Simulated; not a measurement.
One elementary step

Start structure (AlN3H8, singlet), relaxed at PBE0-D4/def2-TZVP:

```tsv
atom	x (Å)	y (Å)	z (Å)
Al1	0.0775	-0.0293	0.6439
H2	0.8604	-0.8886	1.7489
N3	0.6500	1.6488	0.2480
N4	-1.7043	-0.3200	0.4631
H5	1.4262	-1.6984	-0.9494
N6	0.7266	-0.9755	-1.0711
H7	1.4998	2.0130	0.6522
H8	-0.0027	2.4131	0.1597
H9	-2.3451	0.4108	0.1932
H10	-2.1873	-0.9452	1.0900
H11	1.0977	-0.2494	-1.6758
H12	-0.0988	-1.3796	-1.5026
```

The step: AlN₂H₅ ([NH2][AlH][NH2]) + NH₃ → AlN₃H₆ ([NH2][Al]([NH2])[NH2]) + H₂; bonds formed: H2–H5; dative contacts that become bonds: Al1–N6; bonds broken: Al1–H2, H5–N6. Basis: def2-TZVPP and def2-QZVPP; cores frozen in the correlated methods. Extrapolation: Hartree–Fock as exp(−7.88 √X), correlation as X^−2.97. Energies below are by CCSD(T) at an estimated basis limit (MP2 extrapolated from triple and quadruple zeta, plus CCSD(T) − MP2 in triple zeta).

Q: What are the electronic barrier and the energy of the step, from the start structure to the end structure? (An estimate is asked for; the value comes from the calculation.)

A: Computed: Barrier 31.12 kcal/mol; step energy 6.34 kcal/mol (uphill); reverse barrier, their difference, 24.78 kcal/mol. Barrier and step energy count from the start structure, the reverse barrier from the end structure.

The saddle point: One imaginary mode of 1234i cm⁻¹.
```
  pair  start (Å)  saddle (Å)  end (Å)
Al1–N6       2.06        1.90     1.77
 H2–H5       2.87        1.02     0.75
Al1–H2       1.60        1.83     4.27
 H5–N6       1.01        1.37     2.77
```

Zero-point energy (harmonic, PBE0-D4): ZPE is 60.15 kcal/mol at the start and 56.94 kcal/mol at the saddle, so the barrier goes from 31.12 to 27.91 kcal/mol.

T1 diagnostic: at most 0.012.

The step is the kind of exchange with an N–H group that builds nitride films in atomic layer and chemical vapour deposition.

Labels in which every atom is bracketed show which atoms are joined, not bond orders.

For scale, one of the runs: CCSD(T)/def2-TZVPP, 247 basis functions, launched by `dft run in.yaml --threads 4 --pin off --events-out ev --progress --plain --max-ram 9574MiB`. Time: 120 s of wall clock on 4 CPU threads of an Arm Neoverse V1; the host was shared. Peak host memory: 5.1 GiB.
